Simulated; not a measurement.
Task: Charge is removed step by step from the 3p3/2 level of Kr, starting from [Ne] 3s2 3p(1/2: 2, 3/2: 4) 3d10 4s2 4p6. Calculated with a radial shooting solver on a logarithmic mesh with Libxc functionals: Dirac Kohn-Sham, LDA (Slater exchange, Perdew-Wang correlation), spin-unpolarised, spherical densities, point nucleus. At the starting occupation the eigenvalue is -192.27 eV. Estimate the energy to remove one whole electron from this level, the eigenvalue at the end, and how far E(n) bends from a straight line.

Result: Delta-SCF 204.87 eV; final eigenvalue -217.93 eV; the deviation from the straight line is -3.211 eV at 0.5 electron removed, the largest on the grid computed. Slater's transition state (half an electron removed) gives 204.76 eV. Integrating minus the eigenvalue over the occupation (Janak's theorem) gives 204.87 eV. The mean slope of the eigenvalue, de/dn, is 25.7 eV per electron.

Time and hardware: 5 timed runs behind this took 0.1 s of wall time each, on one thread (processor not recorded).
